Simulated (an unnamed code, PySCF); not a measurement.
Gas-phase reaction R1 + R2 → P1, each structure at its B3LYP-D3(BJ)/def2-TZVP stationary point, reached from a drawn start (curvature not checked).
R1: H2O (SMILES O), charge 0, multiplicity 1.
R2, ClCuH2O (SMILES O.[Cl][Cu]) (charge 0, multiplicity 1):
```xyz
5

Cl    -3.070     0.000     0.000
Cu    -0.980     0.000     0.000
O      0.980     0.000     0.000
H      1.535    -0.216     0.755
H      1.535     0.216    -0.755
```
P1, ClCuH4O2 (SMILES O.O.[Cl][Cu]) (charge 0, multiplicity 1, Z-matrix in Å and degrees):
```
O
H 1 0.9636
H 1 0.9735 2 105.73
H 1 1.8175 2 122.18 3 -121.23
O 4 0.9876 1 150.47 2 113.84
H 5 0.9641 4 107.99 1 123.56
Cu 5 1.9728 6 118.06 4 106.32
Cl 7 2.1047 5 155.62 6 -114.57
```

P less R. No zero-point or thermal terms; no spin–orbit coupling. One arrangement of each flexible species, with no search for the lowest. No counterpoise correction.

Cores are frozen in the correlated methods. CBS(a, b) extrapolates the correlation energy as X⁻³ and adds the Hartree–Fock energy of set b.

Codes used: unnamed code (Gaussian basis) for Hartree–Fock, density functionals and correlated methods; PySCF for the D3/D4 terms. No computed number here is a measurement.

PBE/def2-TZVPPD gives -12.08 kcal/mol for the reaction energy.

Question: How do the other levels lie against it? Give each less PBE: PBE-D3(BJ)/def2-TZVPPD, r2SCAN/def2-TZVPPD, B3LYP/def2-TZVPPD, wB97M-V/def2-TZVPPD, B2PLYP/def2-TZVPPD, MP2/CBS(def2-TZVPPD, def2-QZVPPD), MP2/CBS(def2-TZVPPD, def2-QZVPPD) + ΔCCSD(T)/def2-TZVPPD.

Answer: PBE-D3(BJ)/def2-TZVPPD -1.37; r2SCAN/def2-TZVPPD -1.09; B3LYP/def2-TZVPPD 2.10; wB97M-V/def2-TZVPPD -0.26; B2PLYP/def2-TZVPPD 1.34; MP2/CBS(def2-TZVPPD, def2-QZVPPD) 0.83; MP2/CBS(def2-TZVPPD, def2-QZVPPD) + ΔCCSD(T)/def2-TZVPPD 0.21 kcal/mol. 4 of 7 lie above PBE; the widest gap is to B3LYP/def2-TZVPPD.

The unnamed code is a program for electronic structure.
